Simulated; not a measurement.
Calculated with an electronic-structure code (gas phase, PBE0-D4/def2-TZVP geometries, no zero-point term in ΔE). CCSD(T)/CBS is the MP2 limit (def2-TZVPP, def2-QZVPP) plus CCSD(T) − MP2 in def2-TZVPP, frozen cores. Functionals use def2-TZVPP. One conformer a species, not always the lowest.

Consider the formal exchange of groups at the Si–O bond: `O[SiH2]N[SiH](F)F` + `FC(F)C(F)(F)C(F)F` → `F[SiH2]N[SiH](F)F` + `OC(F)(C(F)F)C(F)F`.

```tsv
species	revPBE-D4 energy (Eh)
`O[SiH2]N[SiH](F)F`	-911.85496
`FC(F)C(F)(F)C(F)F`	-714.66996
`F[SiH2]N[SiH](F)F`	-935.88668
`OC(F)(C(F)F)C(F)F`	-690.66103
```

Question: Work out ΔE.

Answer: ΔE = (-935.88668) + (-690.66103) − (-911.85496) − (-714.66996) = -0.02279 Eh = -59.8 kJ/mol. CCSD(T)/CBS gives -64.5 kJ/mol.

Largest T1 diagnostic among the species: 0.012.

At CCSD(T), def2-SVP lies −7.1 kJ/mol from the extrapolated value and def2-TZVPP +1.2 kJ/mol. Leaving LDA and LC-ωPBE aside and taking each functional with its dispersion term where it has one, the values, not all of them listed here, spread over 2.8 kJ/mol, from B2PLYP to revPBE-D4. LDA lies −3.0 kJ/mol from PBE without D4. In def2-TZVPP, CCSD(T) changes the Hartree–Fock value by −4.0 kJ/mol (the triples alone add −0.6 kJ/mol) and MP2 changes it by −6.1 kJ/mol.

Wall-clock times of runs on species here: PBE0-D4/def2-TZVP vibrational analysis (4 runs), 83 s to 2.6 min each. They ran on 2 to 5 threads of various AMD EPYC and Arm Neoverse processors, plus one NVIDIA H100 GPU for 2 of the runs. Shared hosts and GPUs; development build.
